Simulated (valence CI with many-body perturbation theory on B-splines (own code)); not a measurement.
E1 transitions of Hs²⁷⁺

Level of theory: relativistic CI+MBPT: three valence electrons over a frozen Dirac-Fock core [Xe] 4f14 5d10, a basis of 7 s, 7 p, 7 d, 7 f, 4 g, 2 h functions for each j, with the one-electron correlation potential Σ1, the two-electron term Σ2, the three-electron term Σ3, Breit, model QED; selected CI, second order for the rest, scaled by the run's own slope (own B-spline code, finite nucleus).

The last digits are not significant, and no measured levels were compared; by estimate large intervals hold to a few tenths of a per cent, small ones and those within an open d or f shell to about a per cent. Excitations out of the core, of the other parity, are not computed and may begin above about 146 eV (a cautious bound); beyond it only levels of the ground parity were kept, without lifetimes. The start configuration was taken from a lighter ion of the sequence.

Lines 1 to 50 of 600 in falling wavelength, among levels below 146.02 eV, chosen from the strongest by gf and those to the six lowest levels. Wavelengths and rates use the calculated energies. Electric multipoles are in the length gauge, E1 and E2 with the static RPA response of the core. Weak lines are less certain than strong ones. Lines between different terms over intervals too small for the method are left out, as are lines whose strength nearly cancels. Where a level lies close to another of its J and parity, the split of strength between their lines is uncertain. The highest levels of a list are the least certain. Branching is blank where the lifetime is uncertain.

Levels are named by their leading jj configuration (3d3/2^4 stands for four electrons in 3d with j = 3/2), which in mixed levels can hold well under half, so a name can repeat and another be missing. Letters in brackets count levels of one name in rising energy.

| λ vac (Å) | Upper | Lower | A (s⁻¹) | log gf | Branch % |
| --- | --- | --- | --- | --- | --- |
| 5136 | (5f5/2^2 6s) J=5/2 | (5f5/2^3) J=3/2 | 2.68e+03 | -4.20 | 99.5 |
| 1132 | (5f5/2 5f7/2 6s) J=9/2 [b] | (5f5/2^3) J=9/2 | 4.77e+04 | -4.04 | 92.9 |
| 1112 | (5f5/2 5f7/2^2) J=7/2 [b] | (5f5/2^2 6s) J=9/2 | 7.28e+04 | -3.97 | 78.5 |
| 1076 | (5f5/2 5f7/2 6s) J=7/2 [b] | (5f5/2^3) J=9/2 | 7.05e+04 | -4.01 | 86.7 |
| 1073 | (5f5/2 5f7/2 6s) J=3/2 [b] | (5f5/2^3) J=3/2 | 9.78e+04 | -4.17 | 49.9 |
| 709.2 | (5f5/2 5f7/2^2) J=7/2 [d] | (5f5/2^2 6s) J=9/2 | 5.70e+05 | -3.46 | 77.6 |
| 667.4 | (5f5/2 5f7/2^2) J=7/2 [d] | (5f5/2^2 6s) J=7/2 | 1.06e+05 | -4.25 | 14.4 |
| 488.3 | (5f7/2^3) J=7/2 | (5f5/2^2 6s) J=9/2 | 3.84e+05 | -3.96 | 63.0 |
| 312.8 | (5f5/2 6p1/2 6p3/2) J=5/2 [a] | (5f5/2 6s 6p3/2) J=3/2 [b] | 4.82e+08 | -1.37 |  |
| 308.9 | (5f5/2 6s 6p1/2) J=5/2 [a] | (5f5/2 6s^2) J=5/2 | 4.82e+08 | -1.38 | 84.3 |
| 308.1 | (5f5/2 6p1/2 6p3/2) J=5/2 [a] | (5f5/2 6s 6p3/2) J=7/2 [b] | 5.03e+08 | -1.37 |  |
| 306.7 | (5f5/2 5f7/2 6p1/2) J=13/2 | (5f7/2^2 6s) J=13/2 | 1.67e+08 | -1.48 | 1.1 |
| 303.2 | (5f5/2 6p1/2 6p3/2) J=3/2 [a] | (5f5/2 6s 6p3/2) J=3/2 [b] | 5.92e+08 | -1.49 |  |
| 301.6 | (5f7/2 6p1/2 6p3/2) J=7/2 [a] | (5f7/2 6s 6p3/2) J=9/2 [b] | 4.15e+08 | -1.34 |  |
| 299.4 | (5f7/2 6p1/2 6p3/2) J=9/2 [a] | (5f7/2 6s 6p3/2) J=9/2 [b] | 1.67e+09 | -0.65 |  |
| 299.2 | (5f7/2 6p1/2 6p3/2) J=7/2 [b] | (5f7/2 6s 6p3/2) J=5/2 [b] | 8.80e+08 | -1.02 |  |
| 298.3 | (5f5/2 6p1/2 6p3/2) J=7/2 [a] | (5f5/2 6s 6p3/2) J=5/2 [b] | 2.00e+09 | -0.67 |  |
| 297.9 | (5f5/2 5f7/2 6p1/2) J=7/2 [a] | (5f5/2 5f7/2 6s) J=5/2 [b] | 4.79e+08 | -1.29 | 3.3 |
| 297.8 | (5f5/2 6p1/2 6p3/2) J=5/2 [b] | (5f5/2 6s 6p3/2) J=3/2 [b] | 6.89e+08 | -1.26 |  |
| 296.4 | (5f5/2 5f7/2 6p1/2) J=3/2 [a] | (5f5/2 5f7/2 6s) J=1/2 | 8.71e+08 | -1.34 | 5.9 |
| 294.3 | (5f7/2 6p1/2 6p3/2) J=7/2 [a] | (5f7/2 6s 6p3/2) J=7/2 [b] | 6.93e+08 | -1.14 |  |
| 293.0 | (5f5/2 6p1/2 6p3/2) J=9/2 | (5f5/2 6s 6p3/2) J=7/2 [b] | 4.22e+09 | -0.27 |  |
| 293.0 | (5f7/2 6p1/2 6p3/2) J=9/2 [b] | (5f7/2 6s 6p3/2) J=9/2 [b] | 1.07e+09 | -0.86 |  |
| 292.4 | (5f7/2 6p1/2 6p3/2) J=5/2 [a] | (5f7/2 6s 6p3/2) J=7/2 [b] | 1.62e+09 | -0.90 |  |
| 292.1 | (5f7/2 6p1/2 6p3/2) J=9/2 [a] | (5f7/2 6s 6p3/2) J=7/2 [b] | 5.02e+08 | -1.19 |  |
| 291.8 | (5f7/2 6s 6p1/2) J=9/2 | (5f5/2^2 5f7/2) J=7/2 [c] | 1.75e+09 | -0.65 | 26.1 |
| 290.2 | (5f5/2 5f7/2 6p1/2) J=1/2 | (5f5/2 5f7/2 6s) J=1/2 | 1.63e+09 | -1.38 | 11.2 |
| 289.3 | (5f5/2 5f7/2 6p1/2) J=9/2 [a] | (5f5/2 5f7/2 6s) J=7/2 [b] | 1.73e+09 | -0.66 | 11.6 |
| 289.1 | (5f5/2 6p1/2 6p3/2) J=3/2 [a] | (5f5/2 6s 6p3/2) J=5/2 [b] | 2.18e+09 | -0.96 |  |
| 288.9 | (5f5/2 6p1/2 6p3/2) J=3/2 [b] | (5f5/2 6s 6p3/2) J=3/2 [b] | 3.23e+09 | -0.79 |  |
| 288.8 | (5f7/2 6p1/2 6p3/2) J=11/2 | (5f7/2 6s 6p3/2) J=9/2 [b] | 4.55e+09 | -0.17 |  |
| 288.4 | (5f5/2 6s 6p1/2) J=7/2 | (5f5/2 6s^2) J=5/2 | 5.74e+09 | -0.24 | 86.9 |
| 288.0 | (5f5/2 6p1/2 6p3/2) J=7/2 [b] | (5f5/2 6s 6p3/2) J=7/2 [b] | 2.79e+09 | -0.56 |  |
| 288.0 | (5f7/2 6s 6p1/2) J=5/2 | (5f5/2^2 5f7/2) J=7/2 [c] | 1.87e+09 | -0.86 | 26.2 |
| 287.2 | (5f7/2 6p1/2 6p3/2) J=7/2 [b] | (5f7/2 6s 6p3/2) J=7/2 [b] | 2.24e+09 | -0.66 |  |
| 287.1 | (5f5/2^2 6p1/2) J=9/2 | (5f5/2^2 6s) J=9/2 | 5.45e+09 | -0.17 | 38.9 |
| 286.9 | (5f7/2 6s 6p1/2) J=7/2 [b] | (5f5/2^2 5f7/2) J=7/2 [c] | 2.03e+09 | -0.70 | 25.8 |
| 286.0 | (5f7/2 6p1/2 6p3/2) J=9/2 [b] | (5f7/2 6s 6p3/2) J=7/2 [b] | 3.46e+09 | -0.37 |  |
| 286.0 | (5f5/2 5f7/2 6p1/2) J=11/2 [a] | (5f5/2 5f7/2 6s) J=9/2 [b] | 2.69e+09 | -0.40 | 18.3 |
| 284.6 | (5f7/2 6p1/2 6p3/2) J=3/2 | (5f7/2 6s 6p3/2) J=5/2 [b] | 5.40e+09 | -0.58 |  |
| 284.2 | (5f5/2 6p1/2 6p3/2) J=5/2 [b] | (5f5/2 6s 6p3/2) J=5/2 [b] | 3.30e+09 | -0.62 |  |
| 283.9 | (5f7/2 6p1/2 6p3/2) J=5/2 [b] | (5f7/2 6s 6p3/2) J=5/2 [b] | 4.02e+09 | -0.54 |  |
| 283.5 | (5f5/2 6s 6p1/2) J=3/2 | (5f5/2 6s^2) J=5/2 | 5.75e+09 | -0.56 | 87.3 |
| 283.4 | (5f5/2 5f7/2 6p1/2) J=7/2 [a] | (5f5/2 5f7/2 6s) J=5/2 [a] | 3.50e+09 | -0.47 | 23.8 |
| 282.9 | (5f5/2 6p1/2 6p3/2) J=1/2 | (5f5/2 6s 6p3/2) J=3/2 [b] | 5.31e+09 | -0.89 |  |
| 282.9 | (5f5/2 5f7/2 6p1/2) J=5/2 [a] | (5f5/2 5f7/2 6s) J=7/2 [b] | 3.03e+09 | -0.66 | 20.3 |
| 282.6 | (5f5/2^2 6p1/2) J=5/2 | (5f5/2^2 6s) J=5/2 | 6.13e+09 | -0.36 | 42.3 |
| 282.4 | (5f5/2 5f7/2 6p1/2) J=7/2 [a] | (5f5/2 5f7/2 6s) J=9/2 [b] | 3.18e+09 | -0.52 | 21.6 |
| 282.4 | (5f5/2 5f7/2 6p1/2) J=1/2 | (5f5/2 5f7/2 6s) J=3/2 [b] | 7.84e+09 | -0.73 | 53.7 |
| 282.3 | (5f5/2 6s 6p1/2) J=5/2 [b] | (5f5/2 6s^2) J=5/2 | 6.22e+09 | -0.35 | 86.4 |

Cost: the calculation behind this took 3.3 min of wall time on one thread of Arm Neoverse N1. The host was shared with other jobs, which can slow a run.
